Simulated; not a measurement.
Values are calculated unless marked as measured or tabulated.
Ionisation ladder of lutetium, from Lu to Lu21+. Each ion is in the ground configuration listed by NIST, and IE = E(next ion) - E(this ion). Level of theory: Dirac Kohn-Sham, relativistic LDA (MacDonald-Vosko exchange, VWN5 correlation), spin-unpolarised, spherical densities, finite nucleus; open shells fill j = l - 1/2 first; Fermi nuclear charge, rms radius 5.37 fm (a radial shooting solver on a logarithmic mesh with Libxc functionals).

species           configuration  E (hartree)  IE, Delta-SCF (eV)  -e(HOMO) (eV)   HOMO  IE, NIST (eV)       kind  error (eV)
Lu            [Xe] 4f14 5d1 6s2  -14543.4634               5.711          2.062  5d3/2          5.426       exp.      +0.285
Lu+               [Xe] 4f14 6s2  -14543.2535              14.532         11.258  6s1/2          14.13  semi-emp.      +0.402
Lu2+              [Xe] 4f14 6s1  -14542.7195              21.247         17.876  6s1/2         20.959       exp.      +0.288
Lu3+                  [Xe] 4f14  -14541.9387              46.445         36.005  4f7/2          45.25  semi-emp.      +1.196
Lu4+                  [Xe] 4f13  -14540.2318              68.930         57.302  4f7/2           66.8  semi-emp.      +2.130
Lu5+                  [Xe] 4f12  -14537.6987              108.25         80.918  4f7/2             98     theory       +10.3
Lu6+     [Kr] 4d10 4f13 5s2 5p4  -14533.7206              113.39         93.180  4f7/2            117     theory        -3.6
Lu7+     [Kr] 4d10 4f13 5s2 5p3  -14529.5536              130.58         112.23  4f7/2            136     theory        -5.4
Lu8+     [Kr] 4d10 4f13 5s2 5p2  -14524.7550              145.65         131.95  4f7/2            159     theory       -13.3
Lu9+     [Kr] 4d10 4f12 5s2 5p2  -14519.4023              179.64         159.66  4f7/2            185     theory        -5.4
Lu10+    [Kr] 4d10 4f12 5s2 5p1  -14512.8006              199.21         181.70  4f7/2            205     theory        -5.8
Lu11+        [Kr] 4d10 4f12 5s2  -14505.4797              219.79         204.33  4f7/2            238     theory       -18.2
Lu12+        [Kr] 4d10 4f11 5s2  -14497.4026              251.76         235.51  4f7/2            276     theory       -24.2
Lu13+        [Kr] 4d10 4f10 5s2  -14488.1507              298.42         268.25  4f7/2            305     theory        -6.6
Lu14+        [Kr] 4d10 4f10 5s1  -14477.1841              320.61         293.88  4f7/2            328     theory        -7.4
Lu15+            [Kr] 4d10 4f10  -14465.4018              337.69         319.95  4f7/2            361     theory       -23.3
Lu16+             [Kr] 4d10 4f9  -14452.9921              374.08         355.66  4f7/2            399     theory       -24.9
Lu17+             [Kr] 4d10 4f8  -14439.2448              411.83         392.73  4f7/2            438     theory       -26.2
Lu18+             [Kr] 4d10 4f7  -14424.1103              450.89         431.14  4f7/2            476     theory       -25.1
Lu19+             [Kr] 4d10 4f6  -14407.5405              493.79         473.30  4f5/2            520     theory       -26.2
Lu20+             [Kr] 4d10 4f5  -14389.3942              535.58         514.48  4f5/2            560     theory       -24.4
Lu21+             [Kr] 4d10 4f4  -14369.7121              578.59         556.89  4f5/2            600     theory       -21.4

Reference values: NIST Atomic Spectra Database (exp. = measured, semi-emp. = semi-empirical, theory = theoretical value adopted there). The ionisation energy per charge of the ion left behind rises most, in proportion, at Lu3+ ([Xe] 4f14), from 7.082 to 11.611 eV. Against the entries that are not theoretical the mean signed error is +3.1 % and the largest +5.3 %. Spin polarisation and multiplet splitting are left out, so open shells lie too high by an amount that depends on their filling.

Beside tabulated values, note that spin-unpolarised runs miss the spin-polarisation part of the exchange energy of open shells.

Timing: 23 timed runs behind this took 0.1 to 0.18 s of wall time each (median 0.13 s), on one thread (processor not recorded).
